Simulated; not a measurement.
A set of 12 reactions (substitution), with CCSD(T)/CBS values in kJ/mol:

```tsv
reaction	ΔE
`COC=O` + `N=C[SiH3]` → `O=C/N=C\[SiH3]` + CH₃OH	41.7
`CCCCCS` + NH₃ → `NCCS` + `CCC`	32.9
`CO[Si](C)(N)Br` + `C[O][SnH]([OH])[Cl]` → `C[O][SnH]([Cl])[O]C` + `CO[SiH](N)Br`	113.9
`C[SiH2][Te]B(O)O` + `NB(F)[SiH3]` → `CNB(F)[SiH3]` + `OB(O)[Te][SiH3]`	81.4
`COB[SiH3]` + `N[SiH](N)S` → `CN[SiH](N)S` + `OB[SiH3]`	-6.7
`C=[C]([GeH3])C=O` + `N[SiH3]` → `O=CN[SiH3]` + `C=[CH][GeH3]`	-30.3
`O[SiH2]C[AsH2]` + CH₃SH → `CSC[SiH2]O` + `[AsH3]`	19.1
`C/C(O)=[CH]/[GaH2]` + HBr → `C/C(O)=C/Br` + `[GaH3]`	68.7
`C[BH][Al]([CH3])[F]` + `[OH][Ge][SH]` → `C[O][Ge][SH]` + `C[BH][AlH][F]`	107.9
`C=C[Si](O)(O)C=C` + `[OH][Ti]([Cl])([Cl])[Cl]` → `C=C[O][Ti]([Cl])([Cl])[Cl]` + `C=C[SiH](O)O`	51.8
`CCCCSC` + `OB(O)O[SiH3]` → `COB(O)O[SiH3]` + `CCCCS`	63.2
`C[SiH](O)O` + `CB[TeH]` → `CB[Te]C` + `O[SiH2]O`	40.3
```

Gas-phase electronic energies from the program, PBE0-D4/def2-TZVP geometries. CCSD(T)/CBS is the MP2 limit (def2-TZVPP, def2-QZVPP) plus CCSD(T) − MP2 in def2-TZVPP, frozen cores. This one scheme is used for every species. Double bonds are as drawn, so ΔE can hold a change between cis and trans. Functionals use def2-TZVPP. B3LYP here is the variant with VWN-RPA as its local correlation; programs differ in this. def2 core potentials past Kr. For As, Br, Ga, Ge, Sn, Te, Ti outer-core shells are correlated without core-valence functions, which leaves a few kJ/mol of doubt a bond. Scalar relativity is left out up to krypton. Each species was taken in one conformer, which may not be the lowest.

(1) Give the mean, mean absolute and largest difference (level minus CCSD(T)/CBS, kJ/mol) for: r2SCAN-D4, PBE0-D4, B3LYP-D4, B2PLYP, PBE, r2SCAN, PBE0, MP2/def2-TZVPP, SCS-MP2/def2-TZVPP, CCSD/def2-TZVPP, CCSD(T)/def2-TZVPP, SCS-MP2/def2-QZVPP, HF/CBS(def2), CCSD/CBS(def2). (An estimate is asked.)

The largest T1 diagnostic in the set is 0.024, for `[OH][Ti]([Cl])([Cl])[Cl]` (customary mark 0.02).

CCSD(T)/CBS is a level of theory with its own doubt, and the functionals carry their triple-zeta basis error, so these figures describe this set and don't rank the functionals.

## Answers

(1) Computed: 
```tsv
level	mean	mean absolute	largest
r2SCAN-D4	-1.4	3.9	8.7
PBE0-D4	-2.3	3.7	7.2
B3LYP-D4	-4.4	5.4	-9.2
B2PLYP	-2.9	4.8	-11.8
PBE	-4.8	6.1	-14.5
r2SCAN	-1.6	4.3	9.0
PBE0	-2.8	4.5	-10.4
MP2/def2-TZVPP	1.5	2.7	4.7
SCS-MP2/def2-TZVPP	-1.4	2.8	-5.8
CCSD/def2-TZVPP	-0.6	2.9	-5.5
CCSD(T)/def2-TZVPP	-1.0	2.4	-3.8
SCS-MP2/def2-QZVPP	-0.8	1.9	-4.8
HF/CBS(def2)	-4.8	9.5	-16.3
CCSD/CBS(def2)	0.4	1.3	3.5
```

Wall times of runs on species here (2 to 18 atoms): PBE0-D4/def2-TZVPP single point (48 runs), 0.35 to 14 s each on 2 to 4 threads, plus one NVIDIA H100 GPU for 8 of the runs; r2SCAN-D4/def2-TZVPP single point (48 runs), 0.65 to 9.6 s each on 2 to 4 threads, plus one NVIDIA H100 GPU for 8 of the runs; CCSD(T)/def2-QZVPP single point (7 runs), 6.5 s to 2.5 min each on 2 to 4 threads; PBE0-D4/def2-TZVP vibrational analysis (32 runs), 3.5 s to 4.7 min each on 2 to 4 threads. They ran on various AMD EPYC, Arm Neoverse and Intel Xeon processors (where recorded). Some hosts and some GPUs were shared with other jobs. The program was a development build.
